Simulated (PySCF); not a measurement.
(H2Ga-mu-CCH)2, C₄H₆Ga₂.
Structure used (PBE0-D3(BJ)/def2-SVP), in Å, numbered top down from 1:
```
atom  x, y, z in Å
Ga1   -1.0540   -0.0630   -0.9134
H2    -1.7743    1.2986   -1.1527
H3    -1.2951   -1.4722   -1.5346
C4     1.0210    0.3268   -1.1315
C5     1.7286    0.5665   -2.1046
Ga6    1.1022    0.0591    0.9472
H7     1.3460    1.4652    1.5771
H8     1.8380   -1.2936    1.1959
C9    -0.9601   -0.3337    1.1745
C10   -1.7460   -0.5944    2.0798
H11    2.3461    0.7801   -2.9616
H12   -2.4370   -0.8221    2.8748
```

Mulliken charges (e) from the PBE0/pcSseg-1 (pcSseg-2 on Ga) density (PySCF), one withheld:

| atom | bonded to | charge |
| --- | --- | --- |
| Ga1 | H2 H3 C4 C9 | +0.3656 |
| H2 | Ga1 | -0.0469 |
| H3 | Ga1 | -0.0468 |
| C4 | Ga1 C5 Ga6 | -0.1557 |
| C5 | C4 H11 | -0.2084 |
| Ga6 | C4 H7 H8 C9 | ? |
| H7 | Ga6 | -0.0503 |
| H8 | Ga6 | -0.0502 |
| C9 | Ga1 Ga6 C10 | -0.1578 |
| C10 | C9 H12 | -0.2075 |
| H11 | C5 | +0.0911 |
| H12 | C10 | +0.0910 |

Problem. What is the charge on Ga6?

Solution. The charges add up to the total charge, 0. The others sum to -0.3759, which leaves +0.3759 e for Ga6 (gallium bonded to 2 C and 2 H); the computed value is +0.3760, the difference coming from rounding.

Problem. Add each hydrogen's charge to the atom that carries it.

Solution. Ga1 +0.2719, C5 -0.1173, Ga6 +0.2755, C10 -0.1165. Atoms without hydrogen keep their charges.

Problem. Across which bond do the charges differ most?

Solution. Ga6–C9: +0.3760 on Ga6 against -0.1578 on C9, a difference of 0.5338 e (C4–Ga6 within 0.003 e of it). The lower charge is on the more electronegative element of the two (Pauling values: C 2.55, Ga 1.81).

Problem. Take the bonds between elements whose Pauling electronegativities differ by more than 0.25. In how many does the more electronegative atom carry the lower charge?

Solution. In 10 of 10.

Problem. How much positive and how much negative charge does this set hold in all?

Solution. +0.9237 e on 4 atoms and -0.9236 e on 8.

The Mulliken scheme gives each basis function's population to the atom it is centred on and halves the overlap population of two atoms between them. One conformer (not necessarily the lowest) at the PBE0-D3(BJ)/def2-SVP geometry, without solvent, vibrations or thermal averaging. The calculation is non-relativistic, for gallium too.

The run behind these numbers computed NMR shieldings as well. On one thread of an Arm Neoverse V1, shared host with 32 logical CPUs at a one-minute load of 28, this took 62 s wall (grids of density and orbitals included) and 1.2 GiB of memory at its peak.
